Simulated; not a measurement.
Ds26+, 84 electrons, occupied as [Xe] 4f14 5d(3/2: 3, 5/2: 6) 5f(5/2: 5, 7/2: 0) 6s2 (not the ground configuration). Method: Dirac Kohn-Sham, relativistic LDA (MacDonald-Vosko exchange, VWN5 correlation), spin-unpolarised, spherical densities, finite nucleus; Fermi nuclear charge, rms radius 6.05 fm (estimated from 0.836 A^(1/3) + 0.57 fm); computed with a radial shooting solver on a logarithmic mesh with Libxc functionals.

Unscreened Slater integrals over Kohn-Sham orbitals (eV). Large and small components are both included. Empty in this configuration: 5f7/2.

integral,value
"F0(5f5/2,5f5/2)",39.110
"F2(5f5/2,5f5/2)",20.294
"F4(5f5/2,5f5/2)",13.807
"F0(5f5/2,6s1/2)",32.565
"G3(5f5/2,6s1/2)",7.1630
"F0(5f5/2,5d5/2)",40.331
"F2(5f5/2,5d5/2)",20.965
"F4(5f5/2,5d5/2)",14.306
"G1(5f5/2,5d5/2)",25.897
"G3(5f5/2,5d5/2)",16.652
"G5(5f5/2,5d5/2)",12.164
"F0(5f5/2,5d3/2)",40.955
"F2(5f5/2,5d3/2)",21.161
"G1(5f5/2,5d3/2)",26.277
"G3(5f5/2,5d3/2)",16.798
"F0(5f5/2,5f7/2)",38.830
"F2(5f5/2,5f7/2)",20.159
"F4(5f5/2,5f7/2)",13.716
"G2(5f5/2,5f7/2)",20.085
"G4(5f5/2,5f7/2)",13.674
"G6(5f5/2,5f7/2)",10.297
"F0(6s1/2,6s1/2)",29.236
"F0(6s1/2,5d5/2)",33.191
"G2(6s1/2,5d5/2)",6.3338
"F0(6s1/2,5d3/2)",33.481
"G2(6s1/2,5d3/2)",5.6074
"F0(6s1/2,5f7/2)",32.429
"G3(6s1/2,5f7/2)",7.4123
"F0(5d5/2,5d5/2)",41.755
"F2(5d5/2,5d5/2)",22.058
"F4(5d5/2,5d5/2)",15.235
"F0(5d5/2,5d3/2)",42.455
"F2(5d5/2,5d3/2)",22.360
"G2(5d5/2,5d3/2)",22.207
"G4(5d5/2,5d3/2)",15.346
"F0(5d5/2,5f7/2)",40.021
"F2(5d5/2,5f7/2)",20.787
"F4(5d5/2,5f7/2)",14.178
"G1(5d5/2,5f7/2)",25.763
"G3(5d5/2,5f7/2)",16.538
"G5(5d5/2,5f7/2)",12.075
"F0(5d3/2,5d3/2)",43.210
"F2(5d3/2,5d3/2)",22.769
"F0(5d3/2,5f7/2)",40.625
"F2(5d3/2,5f7/2)",20.946
"G3(5d3/2,5f7/2)",16.548
"G5(5d3/2,5f7/2)",12.064
"F0(5f7/2,5f7/2)",38.560
"F2(5f7/2,5f7/2)",20.040
"F4(5f7/2,5f7/2)",13.641
"F6(5f7/2,5f7/2)",10.274

The calculation behind this took 0.12 s of wall time on one thread (processor not recorded).
